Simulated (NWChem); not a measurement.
System: CH$_{5}$NOSi$_{2}$; SMILES [SiH3][Si@H]1N=CO1

NWChem input:

```
start job
memory heap 200 mb stack 900 mb global 1100 mb
geometry units angstroms noautosym nocenter noautoz
  Si    -0.009006     2.005415     0.265103
  Si     0.102693    -0.162791    -0.625551
  N      1.117843    -1.364996     0.219265
  C     -0.015025    -1.898005     0.518665
  O     -1.125546    -1.242783     0.019167
  H     -0.113431     1.929797     1.744828
  H      1.218738     2.757419    -0.110181
  H     -1.197090     2.715526    -0.281069
  H      0.146278    -0.206884    -2.111185
  H     -0.206558    -2.793671     1.114926
end
basis spherical
  * library 6-31g*
end
dft
  xc b3lyp
  iterations 150
end
cosmo
  do_cosmo_smd true
  solvent water
end
task dft energy
```

Output (shortened):

```
             Northwest Computational Chemistry Package (NWChem) 7.3.0
             --------------------------------------------------------

                             Geometry "geometry" -> ""
                             -------------------------

 Output coordinates in angstroms (scale by  1.889725989 to convert to a.u.)

  No.       Tag          Charge          X              Y              Z
 ---- ---------------- ---------- -------------- -------------- --------------
    1 Si                  14.0000    -0.00900600     2.00541500     0.26510300
    2 Si                  14.0000     0.10269300    -0.16279100    -0.62555100
    3 N                    7.0000     1.11784300    -1.36499600     0.21926500
    4 C                    6.0000    -0.01502500    -1.89800500     0.51866500
    5 O                    8.0000    -1.12554600    -1.24278300     0.01916700
    6 H                    1.0000    -0.11343100     1.92979700     1.74482800
    7 H                    1.0000     1.21873800     2.75741900    -0.11018100
    8 H                    1.0000    -1.19709000     2.71552600    -0.28106900
    9 H                    1.0000     0.14627800    -0.20688400    -2.11118500
   10 H                    1.0000    -0.20655800    -2.79367100     1.11492600

 Effective nuclear repulsion energy (a.u.)     273.2074612075

                                 NWChem DFT Module
                                 -----------------

 Summary of "ao basis" -> "ao basis" (spherical)
 ------------------------------------------------------------------------------
       Tag                 Description            Shells   Functions and Types
 ---------------- ------------------------------  ------  ---------------------
 Si                          6-31g*                  8       18   4s3p1d
 N                           6-31g*                  6       14   3s2p1d
 C                           6-31g*                  6       14   3s2p1d
 O                           6-31g*                  6       14   3s2p1d
 H                           6-31g*                  2        2   2s

 in cosmo_initialize ...
 calling solv_data for solv:h2o

 solvent parameters
 solvname_short: h2o
 solvname_long:  water
 dielec:       78.4000
 dielecinf:     1.7769
 aqueous SMD model solvent descriptors
 dielec:       78.4000
 sola:          0.8200

          ---------------
          -cosmo- solvent
          ---------------
 Cosmo: York-Karplus, doi: 10.1021/jp992097l
 dielectric constant -eps-     =  78.40
 screen = (eps-1)/(eps    )    =   0.98724
 surface charge correction     = lagrangian

   van der Waals surface
 --------------------------

 ---------- ATOMIC COORDINATES (A.U.) ------------ VDWR(ANG.) --
     1   -0.01701887    3.78968484    0.50097203     2.470
     2    0.19406163   -0.30763038   -1.18211998     2.470
     3    2.11241697   -2.57946842    0.41435077     1.890
     4   -0.02839313   -3.58670937    0.98013473     1.850
     5   -2.12697353   -2.34851933    0.03622038     1.520
     6   -0.21435351    3.64678754    3.29724682     1.200
     7    2.30308087    5.21076635   -0.20821190     1.200
     8   -2.26217208    5.13160005   -0.53114339     1.200
     9    0.27642534   -0.39095407   -3.98956116     1.200
    10   -0.39033802   -5.27927269    2.10690464     1.200
 number of segments per atom =        128
 number of   points per atom =        128
 atom (   nspa,  nppa )
 ----------------------
    1 (     89,     0 )       0
    2 (     60,     0 )       0
    3 (     56,     0 )       0
    4 (     46,     0 )       0
    5 (     41,     0 )       0
    6 (     32,     0 )       0
    7 (     33,     0 )       0
    8 (     32,     0 )       0
    9 (     34,     0 )       0
   10 (     55,     0 )       0
 number of -cosmo- surface points =      478
 molecular surface =    137.147 angstrom**2
 molecular volume  =    127.763 angstrom**3
 -lineq- algorithm             =   0
 -bem- low  level              =   3
 -bem- from -octahedral-
 gaussian surface charge width =   4.50000
 degree of switching           =   1.00000
 switching function tolerance  =   0.00010
 atomic radii =
 --------------
    1 14.000  2.470
    2 14.000  2.470
    3  7.000  1.890
    4  6.000  1.850
    5  8.000  1.520
    6  1.000  1.200
    7  1.000  1.200
    8  1.000  1.200
    9  1.000  1.200
   10  1.000  1.200
 ...... end of -cosmo- initialization ......

 nat:                    10
 ixmem:                  5529
 calling mnsol_interface()
 G(SMD-CDS) energy (kcal/mol)  =     3.087
 SMD-CDS SASA (angstrom**2)    =   159.458

            General Information
            -------------------
          SCF calculation type: DFT
          Wavefunction type:  closed shell.
          No. of atoms     :    10
          No. of electrons :    54
           Alpha electrons :    27
            Beta electrons :    27
          Charge           :     0
          Spin multiplicity:     1
          Use of symmetry is: off; symmetry adaption is: off
          Maximum number of iterations: 150
          AO basis - number of functions:    88
                     number of shells:    44
          Convergence on energy requested:  1.00D-06
          Convergence on density requested:  1.00D-05
          Convergence on gradient requested:  5.00D-04

              XC Information
              --------------
                         B3LYP Method XC Potential
                     Hartree-Fock (Exact) Exchange  0.200
                        Slater Exchange Functional  0.800 local
                    Becke 1988 Exchange Functional  0.720 non-local
              Lee-Yang-Parr Correlation Functional  0.810
                  VWN I RPA Correlation Functional  0.190 local

             Grid Information
             ----------------
          Grid used for XC integration:  medium
          Radial quadrature: Mura-Knowles
          Angular quadrature: Lebedev.
          Tag              B.-S. Rad. Rad. Pts. Rad. Cut. Ang. Pts.
          ---              ---------- --------- --------- ---------
          Si                  1.10       88          11.0       590
          N                   0.65       49          11.0       434
          C                   0.70       49          11.0       434
          O                   0.60       49          11.0       434
          H                   0.35       45          13.0       434
          Grid pruning is: on
          Number of quadrature shells:   548
          Spatial weights used:  Erf1

      Superposition of Atomic Density Guess
      -------------------------------------

 Sum of atomic energies:        -746.83412236

      Non-variational initial energy
      ------------------------------

 Total energy =    -748.986385
 1-e energy   =   -1574.957145
 2-e energy   =     552.763299
 HOMO         =      -0.308924
 LUMO         =       0.008303

   convergence    iter        energy       DeltaE   RMS-Dens  Diis-err
 ---------------- ----- ----------------- --------- --------- ---------
     COSMO gas phase
 d= 0,ls=0.0,diis     1   -749.9430814516 -1.02D+03  1.75D-02  9.65D-01
 d= 0,ls=0.0,diis     2   -749.8320399744  1.11D-01  1.02D-02  2.16D+00
 d= 0,ls=0.0,diis     3   -750.0587045849 -2.27D-01  3.06D-03  6.17D-02
 d= 0,ls=0.0,diis     4   -750.0599607012 -1.26D-03  1.60D-03  5.87D-02
 d= 0,ls=0.0,diis     5   -750.0659455938 -5.98D-03  3.34D-04  9.51D-04
  Resetting Diis
 d= 0,ls=0.0,diis     6   -750.0660595384 -1.14D-04  7.20D-05  3.77D-05
 d= 0,ls=0.0,diis     7   -750.0660649255 -5.39D-06  3.85D-05  4.31D-06
 d= 0,ls=0.0,diis     8   -750.0660646359  2.90D-07  2.16D-05  6.44D-06
 d= 0,ls=0.0,diis     9   -750.0660654935 -8.58D-07  2.11D-06  6.38D-08

   convergence    iter        energy       DeltaE   RMS-Dens  Diis-err
 ---------------- ----- ----------------- --------- --------- ---------
     COSMO solvation phase
 d= 0,ls=0.0,diis     1   -750.0703566865 -4.29D-03  2.11D-03  3.60D-03
 d= 0,ls=0.0,diis     2   -750.0711632366 -8.07D-04  4.94D-04  3.10D-03
 d= 0,ls=0.0,diis     3   -750.0714301832 -2.67D-04  2.13D-04  6.67D-04
 d= 0,ls=0.0,diis     4   -750.0714936278 -6.34D-05  8.09D-05  1.12D-04
 d= 0,ls=0.0,diis     5   -750.0715044017 -1.08D-05  2.22D-05  9.66D-06
 d= 0,ls=0.0,diis     6   -750.0715052788 -8.77D-07  6.59D-06  5.81D-07

         Total DFT energy =     -750.071505278814
      One electron energy =    -1578.355821540770
           Coulomb energy =      619.656920078896
    Exchange-Corr. energy =      -64.721084321389
 Nuclear repulsion energy =      273.207461207520

             COSMO energy =        0.141019296929

 Numeric. integr. density =       53.999998870928

                                COSMO-SMD solvation results
                                ---------------------------

             internal energy in gas <Psi(g)|H|Psi(g)> =      -750.066065493459
         internal energy in solvent <Psi(s)|H|Psi(s)> =      -750.064739297982
                               delta internal energy  =         0.001326195476 (    0.83 kcal/mol)
   total free energy in solvent <Psi(s)|H+V/2|Psi(s)> =      -750.076424650826
 polarization energy contribution <Psi(s)|V/2|Psi(s)> =        -0.011685352844 (   -7.33 kcal/mol)
    total free energy in solvent including G(SMD-CDS) =      -750.071505278814
                       G(SMD-CDS) energy contribution =         0.004919372012 (    3.09 kcal/mol)
     1 M fixed-concentration free energy of solvation =        -0.005439785356 (   -3.41 kcal/mol)

                       DFT Final Molecular Orbital Analysis
                       ------------------------------------

 Vector   25  Occ=2.000000D+00  E=-3.085638D-01
              MO Center=  1.3D-02,  3.8D-01, -2.1D-01, r^2= 3.9D+00
   Bfn.  Coefficient  Atom+Function         Bfn.  Coefficient  Atom+Function
  ----- ------------  ---------------      ----- ------------  ---------------
     8      0.333428   1 Si py               26     -0.284786   2 Si py
    27     -0.216872   2 Si pz               68      0.204702   5 O  py
    86      0.194508   9 H  s                39      0.158869   3 N  px
    72      0.147840   5 O  py               85      0.145876   9 H  s
     9      0.144653   1 Si pz               24     -0.141698   2 Si s

 Vector   26  Occ=2.000000D+00  E=-2.871820D-01
              MO Center=  1.2D-01, -1.3D+00,  1.6D-01, r^2= 2.1D+00
   Bfn.  Coefficient  Atom+Function         Bfn.  Coefficient  Atom+Function
  ----- ------------  ---------------      ----- ------------  ---------------
    41      0.362952   3 N  pz               69     -0.343681   5 O  pz
    45      0.278389   3 N  pz               73     -0.275520   5 O  pz
    68     -0.215331   5 O  py               40      0.212753   3 N  py
    72     -0.182193   5 O  py               44      0.176415   3 N  py
    55      0.175723   4 C  pz               54      0.115688   4 C  py

 Vector   27  Occ=2.000000D+00  E=-2.815614D-01
              MO Center=  6.3D-01, -1.1D+00,  1.8D-01, r^2= 2.8D+00
   Bfn.  Coefficient  Atom+Function         Bfn.  Coefficient  Atom+Function
  ----- ------------  ---------------      ----- ------------  ---------------
    39      0.366860   3 N  px               67      0.276761   5 O  px
    43      0.272006   3 N  px               40     -0.266986   3 N  py
    26      0.228291   2 Si py               71      0.219167   5 O  px
    42      0.170667   3 N  s                25     -0.167483   2 Si px
    44     -0.166539   3 N  py               41      0.152638   3 N  pz

 Vector   28  Occ=0.000000D+00  E=-3.272277D-02
              MO Center=  8.0D-02,  3.7D-01, -4.8D-01, r^2= 4.0D+00
   Bfn.  Coefficient  Atom+Function         Bfn.  Coefficient  Atom+Function
  ----- ------------  ---------------      ----- ------------  ---------------
    29      0.630795   2 Si px               25      0.429851   2 Si px
    42     -0.384036   3 N  s                70      0.376477   5 O  s
    82     -0.353928   7 H  s                84      0.331010   8 H  s
    11      0.301320   1 Si px               21     -0.148644   2 Si px
    30      0.143075   2 Si py                7      0.134682   1 Si px

 Vector   29  Occ=0.000000D+00  E=-1.135789D-02
              MO Center=  2.2D-01, -1.2D+00,  2.6D-01, r^2= 3.6D+00
   Bfn.  Coefficient  Atom+Function         Bfn.  Coefficient  Atom+Function
  ----- ------------  ---------------      ----- ------------  ---------------
    59      0.455601   4 C  pz               55      0.412151   4 C  pz
    31     -0.387105   2 Si pz               58      0.356499   4 C  py
    45     -0.323592   3 N  pz               86     -0.305784   9 H  s
    28     -0.285304   2 Si s                54      0.280933   4 C  py
    13     -0.272107   1 Si pz               41     -0.270467   3 N  pz

 Vector   30  Occ=0.000000D+00  E= 8.077431D-03
              MO Center=  7.0D-02,  8.0D-01, -2.5D-01, r^2= 5.2D+00
   Bfn.  Coefficient  Atom+Function         Bfn.  Coefficient  Atom+Function
  ----- ------------  ---------------      ----- ------------  ---------------
    30      1.054985   2 Si py               12      0.792138   1 Si py
    10     -0.736058   1 Si s                80      0.616289   6 H  s
    28      0.401180   2 Si s                86     -0.357590   9 H  s
    84     -0.325715   8 H  s                56      0.305132   4 C  s
    13     -0.272884   1 Si pz               42      0.263236   3 N  s

     Multipole analysis of the density
     ---------------------------------

     L   x y z        total         alpha         beta         nuclear
     -   - - -        -----         -----         ----         -------
     0   0 0 0     -0.000000    -27.000000    -27.000000     54.000000

     1   1 0 0     -0.340704     -0.066359     -0.066359     -0.207987
     1   0 1 0      0.587015      0.942007      0.942007     -1.297000
     1   0 0 1     -0.220267     -0.215229     -0.215229      0.210190

     2   2 0 0    -37.774783    -58.217755    -58.217755     78.660726
     2   1 1 0      1.705933     -0.274530     -0.274530      2.254993
     2   1 0 1     -0.887543     -0.495106     -0.495106      0.102668
     2   0 2 0    -31.050105   -248.066926   -248.066926    465.083747
     2   0 1 1     -1.743745     -1.405004     -1.405004      1.066263
     2   0 0 2    -31.630237    -46.618399    -46.618399     61.606562
```

Level: B3LYP/6-31G* (spherical d), SMD on the gas-phase geometry. Geometry: optimised at B3LYP/6-31G* (spherical d). Solvent: water.
